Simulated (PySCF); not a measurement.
**Heavy-atom effects in PtCp(CN)(PH3), C6H8NPPt**

Bonds: Pt1-C2, Pt1-C3, Pt1-C4, Pt1-C5, Pt1-C6, Pt1-C12, Pt1-P14, C2-C3, C2-C6, C3-C4, C4-C5, C5-C6, C12-N13. C2 carries H7; C3 carries H8; C4 carries H9; C5 carries H10; C6 carries H11; P14 carries H15, H16, H17.

[PySCF 2.14 with density-fitted X2C routines: GIAO shieldings; PBE0/pcSseg-1 (x2c-TZVPall-2c with s functions decontracted on Pt, pcSseg-1 with s functions decontracted on P), gas phase, Gaussian nuclear model, structure from PBE0-D3(BJ)/def2-SVP]

Equivalent atoms are averaged.

Isotropic shieldings, spin-free X2C:
```json
{"atoms": "Pt1", "σ (ppm)": "4643"}
{"atoms": "P14", "σ (ppm)": "443.4"}
{"atoms": "N13", "σ (ppm)": "-91.0"}
{"atoms": "C2/C3/C4/C5/C6", "σ (ppm)": "87.0"}
{"atoms": "C12", "σ (ppm)": "51.7"}
{"atoms": "H7/H8/H9/H10/H11", "σ (ppm)": "25.59"}
{"atoms": "H15/H16/H17", "σ (ppm)": "26.47"}
```

**Question.** Give the shieldings of the two-component calculation and the changes.

**Answer.** 
```
           atoms  place against the nearest atom past Zn  spin change  σ, full (ppm)
             Pt1                                  itself        +4245           8888
             P14                                  bonded       +103.9          547.2
             N13                            2 bonds away         +1.1          -89.9
  C2/C3/C4/C5/C6                                  bonded         +0.4           87.4
             C12                                  bonded        +55.1          106.7
H7/H8/H9/H10/H11                            2 bonds away        -0.21          25.38
     H15/H16/H17                            2 bonds away        -0.03          26.44
```

Spin change: spin–orbit X2C less spin-free X2C; at a heavy nucleus it also holds the spin-dependent field terms, which shield all compounds of the element alike (a few ppm at F already). Among H and C the largest spin change is at C12 (bonded): shielded by 55.1 ppm, so its chemical shift falls against a spin-free estimate.

**Question.** How much does spin–orbit coupling lower the total energy, and what happens to the HOMO–LUMO gap?

**Answer.** With screened-nuclear spin–orbit coupling the energy falls by 468.2 eV, nearly all of it in the cores of the heavy atoms; the gap goes from 4.46 to 4.42 eV.

Run times: of two timed runs behind this (inputs of 17 atoms), the shorter took 3.1 min of wall time and the longer 11 min, on one thread of Intel Xeon Platinum 8581C. The hosts were shared, so the times are rough.
